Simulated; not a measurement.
Consider the ligand exchange at a B–C bond: `NBC(N)[SiH3]` + `CBN` → `CBNBN` + `NC[SiH3]`.

Isolated molecules relaxed with PBE0-D4/def2-TZVP; ΔE leaves out vibrations. CCSD(T)/CBS adds triple-zeta CCSD(T) − MP2 to the extrapolated MP2 energy (def2 sets, frozen cores). DFT in def2-TZVPP. One conformer a species, not always the lowest.

```
        level  ΔE (eV)
      PBE0-D4    -0.68
      ωB97X-V    -0.71
       B2PLYP    -0.75
HF/def2-TZVPP    -0.90
```

Problem. What does CCSD(T)/CBS give? (Estimate.)

Solution. The calculation gave: -0.72 eV. The listed levels differ from it by 0.04, 0.01, -0.03, -0.18 eV.

Largest T1 diagnostic among the species: 0.012.

From PBE to PBE0 (25 % exact exchange), in def2-TZVPP and without D4, ΔE moves by −0.03 eV. The D4 term adds +0.05 eV with B3LYP and +0.03 eV with PBE0; it sums over pairs of atoms, weighted by their polarisabilities, and B3LYP, whose exchange is more repulsive, gets the larger term. In def2-TZVPP, CCSD(T) changes the Hartree–Fock value by +0.18 eV (the triples alone add +0.02 eV) and MP2 changes it by +0.19 eV.

B3LYP here is the variant with VWN-RPA as its local correlation; programs differ in this.

CCSD(T)/CBS has its own doubt, a few kJ/mol and more with outer-core shells, so smaller differences from it don't rank the levels.

Wall times of runs on species here (9 to 14 atoms): PBE0-D4/def2-TZVPP single point (4 runs), 1.8 to 4 s each; CCSD(T)/def2-TZVPP single point (4 runs), 25 s to 5.3 min each. They ran on 2 to 4 threads of Arm Neoverse V1 or Arm Neoverse V2 (where recorded). Some hosts were shared, so the times are rough. The program was a development build.
